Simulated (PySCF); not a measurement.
PySCF input for Si(H)(F)(Cl)(Et) (C2H6ClFSi), SMILES CC[SiH](F)Cl, ωB97X/def2-TZVP. The structure is a stationary point at PBE0-D3(BJ)/def2-SVP. This is a generated structure with no PubChem entry under its InChIKey; it may be hypothetical. One conformer was computed; it need not be the lowest.

```python
import numpy as np
from pyscf import gto, scf, dft, lo
from pyscf.data import radii
from pyscf.prop.polarizability import rks as pol

mol = gto.M(
    atom='''
    Si    0.51654318   -0.38147784   -0.41964526
    F     1.25256871   -1.01976109    0.87806701
    Cl    0.57961979    1.66804560   -0.20294593
    C    -1.24910612   -0.95416060   -0.46601609
    C    -2.06830313   -0.56333486    0.76167949
    H     1.31308859   -0.75266419   -1.61479054
    H    -1.69910298   -0.54909508   -1.38972716
    H    -1.22707216   -2.05110953   -0.59654885
    H    -2.09795768    0.52959389    0.88727641
    H    -3.10580237   -0.92081590    0.68206978
    H    -1.63695726   -0.98917212    1.68025147
    ''',
    basis='def2-TZVP',
    charge=0,
    spin=0,
    max_memory=1600,
    verbose=4,
)
mf = dft.RKS(mol, xc='wb97x').density_fit(auxbasis='def2-universal-jkfit')
mf.grids.level = 3
mf.conv_tol = 1e-10
mf.max_cycle = 100
mf.kernel()
mf.analyze()

# [left out here: the lines that compute and print the populations, bond orders and multipoles]
```

Log of the run:

```
PySCF version 2.14.0

[INPUT] verbose = 4
[INPUT] num. atoms = 11
[INPUT] num. electrons = 58
[INPUT] charge = 0
[INPUT] spin (= nelec alpha-beta = 2S) = 0
[INPUT] symmetry False subgroup None
[INPUT] Mole.unit = angstrom
[INPUT] Symbol           X                Y                Z      unit          X                Y                Z       unit  Magmom
[INPUT]  1 Si     0.516543180000  -0.381477840000  -0.419645260000 AA    0.976125141712  -0.720888640191  -0.793014610872 Bohr   0.0
[INPUT]  2 F      1.252568710000  -1.019761090000   0.878067010000 AA    2.367011814100  -1.927069172588   1.659306167916 Bohr   0.0
[INPUT]  3 Cl     0.579619790000   1.668045600000  -0.202945930000 AA    1.095322659478   3.152149347286  -0.383512225795 Bohr   0.0
[INPUT]  4 C     -1.249106120000  -0.954160600000  -0.466016090000 AA   -2.360468467318  -1.803102212851  -0.880642779741 Bohr   0.0
[INPUT]  5 C     -2.068303130000  -0.563334860000   0.761679490000 AA   -3.908526458281  -1.064548601820   1.439365630798 Bohr   0.0
[INPUT]  6 H      1.313088590000  -0.752664190000  -1.614790540000 AA    2.481377812391  -1.422329182868  -3.051511869139 Bohr   0.0
[INPUT]  7 H     -1.699102980000  -0.549095080000  -1.389727160000 AA   -3.210839289632  -1.037639317546  -2.626203720270 Bohr   0.0
[INPUT]  8 H     -1.227072160000  -2.051109530000  -0.596548850000 AA   -2.318830317478  -3.876035263185  -1.127313946424 Bohr   0.0
[INPUT]  9 H     -2.097957680000   0.529593890000   0.887276410000 AA   -3.964565436128   1.000787409343   1.676709411687 Bohr   0.0
[INPUT] 10 H     -3.105802370000  -0.920815900000   0.682069780000 AA   -5.869115876325  -1.740089862145   1.288925082042 Bohr   0.0
[INPUT] 11 H     -1.636957260000  -0.989172120000   1.680251470000 AA   -3.093400899018  -1.869264396855   3.175215098698 Bohr   0.0

nuclear repulsion = 300.113476542365
number of shells = 83
number of NR pGTOs = 312
number of NR cGTOs = 203
basis = def2-TZVP
ecp = {}


[settings echo left out]
init E= -929.80521285947
  HOMO = -0.331292735456188  LUMO = 0.0247564460926137  gap/eV = 9.68859
cycle= 1 E= -929.467891685678  delta_E= 0.337  |g|= 0.619  |ddm|= 2.37
  HOMO = -0.401556013512413  LUMO = 0.0773548025051361  gap/eV = 13.03183
cycle= 2 E= -929.473480328727  delta_E= -0.00559  |g|= 0.702  |ddm|= 0.67
  HOMO = -0.408224590562393  LUMO = 0.0917173244421469  gap/eV = 13.60411
cycle= 3 E= -929.542450045376  delta_E= -0.069  |g|= 0.0543  |ddm|= 0.302
  HOMO = -0.409344534590716  LUMO = 0.098141005396755  gap/eV = 13.80938
cycle= 4 E= -929.543065653738  delta_E= -0.000616  |g|= 0.0262  |ddm|= 0.0629
  HOMO = -0.408698767438362  LUMO = 0.0974985727224166  gap/eV = 13.77433
cycle= 5 E= -929.543205840065  delta_E= -0.00014  |g|= 0.00334  |ddm|= 0.0225
  HOMO = -0.408864770464769  LUMO = 0.0974594894366049  gap/eV = 13.77778
cycle= 6 E= -929.54320999863  delta_E= -4.16e-06  |g|= 0.000763  |ddm|= 0.00615
  HOMO = -0.408871977243643  LUMO = 0.0974599281665717  gap/eV = 13.77799
cycle= 7 E= -929.543210248834  delta_E= -2.5e-07  |g|= 0.000302  |ddm|= 0.00152
  HOMO = -0.408896678634258  LUMO = 0.0974558383569497  gap/eV = 13.77855
cycle= 8 E= -929.543210280037  delta_E= -3.12e-08  |g|= 7.83e-05  |ddm|= 0.0004
  HOMO = -0.408890833320411  LUMO = 0.0974616357042221  gap/eV = 13.77855
cycle= 9 E= -929.543210283519  delta_E= -3.48e-09  |g|= 2.13e-05  |ddm|= 0.000169
  HOMO = -0.408893427818754  LUMO = 0.0974595379856235  gap/eV = 13.77857
cycle= 10 E= -929.543210283735  delta_E= -2.16e-10  |g|= 6.58e-06  |ddm|= 3.82e-05
  HOMO = -0.408892452509682  LUMO = 0.0974599606856834  gap/eV = 13.77855
cycle= 11 E= -929.543210283757  delta_E= -2.14e-11  |g|= 1.72e-06  |ddm|= 1.27e-05
  HOMO = -0.408892748233168  LUMO = 0.09745991488862  gap/eV = 13.77856
Extra cycle  E= -929.54321028376  delta_E= -3.64e-12  |g|= 1.19e-06  |ddm|= 2.72e-06
converged SCF energy = -929.54321028376
**** SCF Summaries ****
Total Energy =                        -929.543210283760232
Nuclear Repulsion Energy =             300.113476542364992
One-electron Energy =                -1880.251273685415299
Two-electron Energy =                  650.594586859290189
Two-electron Coulomb Energy =          723.408065875737520
DFT Exchange-Correlation Energy =      -72.813479016447332
HOMO-LUMO gap [eV] =                    13.778557778462002
**** MO energy ****
MO #1   energy= -101.492220932835  occ= 2
MO #2   energy= -66.1810123047435  occ= 2
MO #3   energy= -24.7320732624428  occ= 2
MO #4   energy= -10.2674205520222  occ= 2
MO #5   energy= -10.2633797776458  occ= 2
MO #6   energy= -9.54363614939032  occ= 2
MO #7   energy= -7.30168590191231  occ= 2
MO #8   energy= -7.29668480942116  occ= 2
MO #9   energy= -7.29643106765742  occ= 2
MO #10  energy= -5.43512392077962  occ= 2
MO #11  energy= -3.79314233776567  occ= 2
MO #12  energy= -3.79126962124243  occ= 2
MO #13  energy= -3.78795746126942  occ= 2
MO #14  energy= -1.3092618967385   occ= 2
MO #15  energy= -0.9601785131566   occ= 2
[...]
pop of  0 Si 4dz^2        0.00258
pop of  0 Si 4dxz         0.00432
pop of  0 Si 4dx2-y2      0.00364
pop of  0 Si 4f-3         0.00112
pop of  0 Si 4f-2         0.00030
pop of  0 Si 4f-1         0.00080
pop of  0 Si 4f+0         0.00097
pop of  0 Si 4f+1         0.00093
pop of  0 Si 4f+2         0.00108
pop of  0 Si 4f+3         0.00102
pop of  1 F 1s            1.99997
pop of  1 F 2s            1.84237
pop of  1 F 3s            0.00197
pop of  1 F 4s            0.00048
pop of  1 F 5s            0.00005
pop of  1 F 2px           1.90433
pop of  1 F 2py           1.90079
pop of  1 F 2pz           1.83908
pop of  1 F 3px           0.00251
pop of  1 F 3py           0.00199
pop of  1 F 3pz           0.00133
pop of  1 F 4px           0.00043
pop of  1 F 4py           0.00042
pop of  1 F 4pz           0.00097
pop of  1 F 3dxy          0.00093
pop of  1 F 3dyz          0.00219
pop of  1 F 3dz^2         0.00227
pop of  1 F 3dxz          0.00244
pop of  1 F 3dx2-y2       0.00067
pop of  1 F 4dxy          0.00017
pop of  1 F 4dyz          0.00038
pop of  1 F 4dz^2         0.00038
pop of  1 F 4dxz          0.00043
pop of  1 F 4dx2-y2       0.00011
pop of  1 F 4f-3          0.00001
pop of  1 F 4f-2          0.00007
pop of  1 F 4f-1          0.00006
pop of  1 F 4f+0          0.00004
pop of  1 F 4f+1          0.00007
pop of  1 F 4f+2          0.00004
pop of  1 F 4f+3          0.00001
pop of  2 Cl 1s           1.99999
pop of  2 Cl 2s           1.99974
pop of  2 Cl 3s           1.84920
pop of  2 Cl 4s           0.00119
pop of  2 Cl 5s           0.00018
pop of  2 Cl 2px          1.99993
pop of  2 Cl 2py          1.99991
pop of  2 Cl 2pz          1.99993
pop of  2 Cl 3px          1.93360
pop of  2 Cl 3py          1.57444
pop of  2 Cl 3pz          1.92047
pop of  2 Cl 4px          0.00152
pop of  2 Cl 4py          0.00238
pop of  2 Cl 4pz          0.00115
pop of  2 Cl 5px          0.00012
pop of  2 Cl 5py          0.00065
pop of  2 Cl 5pz          0.00013
pop of  2 Cl 6px          0.00011
pop of  2 Cl 6py          0.00018
pop of  2 Cl 6pz          0.00008
pop of  2 Cl 3dxy         0.00346
pop of  2 Cl 3dyz         0.00405
pop of  2 Cl 3dz^2        0.00352
pop of  2 Cl 3dxz         0.00020
pop of  2 Cl 3dx2-y2      0.00995
pop of  2 Cl 4dxy         0.00038
pop of  2 Cl 4dyz         0.00045
pop of  2 Cl 4dz^2        0.00020
pop of  2 Cl 4dxz         0.00004
pop of  2 Cl 4dx2-y2      0.00045
pop of  2 Cl 4f-3         0.00065
pop of  2 Cl 4f-2         0.00003
pop of  2 Cl 4f-1         0.00040
pop of  2 Cl 4f+0         0.00015
pop of  2 Cl 4f+1         0.00002
pop of  2 Cl 4f+2         0.00026
pop of  2 Cl 4f+3         0.00032
pop of  3 C 1s            1.99991
pop of  3 C 2s            1.04578
pop of  3 C 3s            0.00143
pop of  3 C 4s            0.00251
pop of  3 C 5s            0.00020
pop of  3 C 2px           1.18778
pop of  3 C 2py           1.12963
pop of  3 C 2pz           1.07913
pop of  3 C 3px           0.00176
pop of  3 C 3py           0.00207
pop of  3 C 3pz           0.00184
pop of  3 C 4px           0.00148
pop of  3 C 4py           0.00042
pop of  3 C 4pz           0.00030
pop of  3 C 3dxy          0.00119
pop of  3 C 3dyz          0.00100
pop of  3 C 3dz^2         0.00176
pop of  3 C 3dxz          0.00048
pop of  3 C 3dx2-y2       0.00191
pop of  3 C 4dxy          0.00036
pop of  3 C 4dyz          0.00011
pop of  3 C 4dz^2         0.00020
pop of  3 C 4dxz          0.00058
pop of  3 C 4dx2-y2       0.00044
pop of  3 C 4f-3          0.00068
pop of  3 C 4f-2          0.00006
pop of  3 C 4f-1          0.00042
pop of  3 C 4f+0          0.00003
pop of  3 C 4f+1          0.00076
pop of  3 C 4f+2          0.00010
pop of  3 C 4f+3          0.00012
pop of  4 C 1s            1.99991
pop of  4 C 2s            1.01631
pop of  4 C 3s            0.00183
pop of  4 C 4s            0.00078
pop of  4 C 5s            0.00003
pop of  4 C 2px           1.09997
pop of  4 C 2py           1.12872
pop of  4 C 2pz           1.05696
pop of  4 C 3px           0.00251
pop of  4 C 3py           0.00202
pop of  4 C 3pz           0.00231
pop of  4 C 4px           0.00045
pop of  4 C 4py           0.00024
pop of  4 C 4pz           0.00029
pop of  4 C 3dxy          0.00052
pop of  4 C 3dyz          0.00053
pop of  4 C 3dz^2         0.00093
pop of  4 C 3dxz          0.00120
pop of  4 C 3dx2-y2       0.00130
pop of  4 C 4dxy          0.00014
pop of  4 C 4dyz          0.00013
pop of  4 C 4dz^2         0.00031
pop of  4 C 4dxz          0.00007
pop of  4 C 4dx2-y2       0.00031
pop of  4 C 4f-3          0.00063
pop of  4 C 4f-2          0.00005
pop of  4 C 4f-1          0.00040
pop of  4 C 4f+0          0.00002
pop of  4 C 4f+1          0.00065
pop of  4 C 4f+2          0.00008
pop of  4 C 4f+3          0.00005
pop of  5 H 1s            1.10670
pop of  5 H 2s            0.00411
pop of  5 H 3s            0.00101
pop of  5 H 2px           0.00188
pop of  5 H 2py           0.00050
pop of  5 H 2pz           0.00328
pop of  6 H 1s            0.86776
pop of  6 H 2s            0.00360
pop of  6 H 3s            0.00208
pop of  6 H 2px           0.00029
pop of  6 H 2py           0.00013
pop of  6 H 2pz           0.00052
pop of  7 H 1s            0.86870
pop of  7 H 2s            0.00362
pop of  7 H 3s            0.00206
pop of  7 H 2px           0.00011
pop of  7 H 2py           0.00078
pop of  7 H 2pz           0.00004
pop of  8 H 1s            0.87930
pop of  8 H 2s            0.00381
pop of  8 H 3s            0.00219
pop of  8 H 2px           0.00004
pop of  8 H 2py           0.00082
pop of  8 H 2pz           0.00005
pop of  9 H 1s            0.87884
pop of  9 H 2s            0.00386
pop of  9 H 3s            0.00213
pop of  9 H 2px           0.00070
pop of  9 H 2py           0.00010
pop of  9 H 2pz           0.00004
pop of  10 H 1s           0.87901
pop of  10 H 2s           0.00402
pop of  10 H 3s           0.00219
pop of  10 H 2px          0.00012
pop of  10 H 2py          0.00014
pop of  10 H 2pz          0.00064
 [note: PySCF takes these on meta-Lowdin orbitals]
 ** Mulliken atomic charges  **
charge of    0Si =      1.12560
charge of    1F =     -0.50695
charge of    2Cl =     -0.30944
charge of    3C =     -0.46442
charge of    4C =     -0.31964
charge of    5H =     -0.11747
charge of    6H =      0.12562
charge of    7H =      0.12470
charge of    8H =      0.11379
charge of    9H =      0.11434
charge of   10H =      0.11388
Dipole moment(X, Y, Z, Debye): -1.62335, -1.03761, -1.16579
Mulliken charges [ 0.645  -0.3202 -0.2374 -0.3219 -0.366  -0.0359  0.1268  0.1255  0.126
  0.1258  0.1325] spin [0. 0. 0. 0. 0. 0. 0. 0. 0. 0. 0.]
lowdin charges [-0.1054 -0.008   0.2283 -0.4157 -0.3257 -0.0396  0.1494  0.1491  0.1221
  0.1201  0.1255] spin [0. 0. 0. 0. 0. 0. 0. 0. 0. 0. 0.]
meta_lowdin charges [ 1.1256 -0.5069 -0.3094 -0.4644 -0.3196 -0.1175  0.1256  0.1247  0.1138
  0.1143  0.1139] spin [0. 0. 0. 0. 0. 0. 0. 0. 0. 0. 0.]
IAO charges [ 1.2775 -0.5406 -0.3338 -0.581  -0.4032 -0.1543  0.1541  0.153   0.1422
  0.1434  0.1428] spin [0. 0. 0. 0. 0. 0. 0. 0. 0. 0. 0.]
bond order Si1-F2: Mayer 1.086, Wiberg (Lowdin) 1.688
bond order Si1-Cl3: Mayer 1.157, Wiberg (Lowdin) 1.800
bond order Si1-C4: Mayer 1.008, Wiberg (Lowdin) 1.159
bond order Si1-C5: Mayer 0.032, Wiberg (Lowdin) 0.168
bond order C4-C5: Mayer 0.958, Wiberg (Lowdin) 1.312
bond order Si1-H6: Mayer 0.955, Wiberg (Lowdin) 0.923
bond order C4-H7: Mayer 0.940, Wiberg (Lowdin) 0.837
bond order C4-H8: Mayer 0.941, Wiberg (Lowdin) 0.836
bond order C5-H9: Mayer 0.975, Wiberg (Lowdin) 0.904
bond order C5-H10: Mayer 0.978, Wiberg (Lowdin) 0.907
bond order C5-H11: Mayer 0.975, Wiberg (Lowdin) 0.905
dipole / D [-1.6234 -1.0376 -1.1658] traceless quadrupole (Buckingham) / D A [[ 0.5047  1.5598 -1.5641]
 [ 1.5598 -0.6079  2.3032]
 [-1.5641  2.3032  0.1031]]
ESP charges [ 0.3577 -0.2203 -0.1487 -0.0658 -0.3096 -0.0437  0.0567  0.0822  0.0948
  0.089   0.1078]
Isotropic polarizability 58.3418622456
Polarizability anisotropy 8.25305892844
 [note: PySCF takes this from the diagonal elements alone, so it depends on the axes; the off-diagonal elements here (xy 3.35, xz -3.83, yz 1.54 bohr^3) make the true anisotropy larger]
```

Self-consistency was reached.

Cost: roughly 2.6 core-minutes.
